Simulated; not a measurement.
Molecule: SiF2 (charge 0, triplet). 
Geometry from a B3LYP-D3(BJ)/def2-TZVP optimisation:
```xyz
3

Si     0.0011    -0.0027     0.4926
F      1.1125    -0.7543    -0.3897
F     -1.1142     0.7585    -0.3765
```
Charge 0, spin multiplicity 3.

Quantity: vertical electron affinity (to the doublet state of charge -1; a negative value means that the extra electron is unbound and the number depends on the basis; each state is the SCF solution reached for its spin), in eV. Correlated levels leave the core frozen; radicals and triplets are spin-unrestricted; no spin-orbit term is included. Non-relativistic. Anions need diffuse functions: plain sets have none, and the def2-D sets add few, on some elements no p functions. Basis-set limits of correlation are two-point, X^-3; Hartree-Fock from the larger set. [CCSD(T)-MP2]/basis is that difference in the basis named.

RI-MP2/CBS(aug-cc-pV(T+d)Z,aug-cc-pV(Q+d)Z)+[CCSD(T)-MP2]/aug-cc-pV(T+d)Z gives 3.17 eV.

Problem. Another calculation gave 3.11 eV. Which level was it?
A) PBE/def2-TZVPD
B) wB97X/def2-TZVPD
C) r2SCAN/def2-TZVPD

Solution. B, wB97X/def2-TZVPD. The others give 2.91 (PBE), 2.73 (r2SCAN) eV.
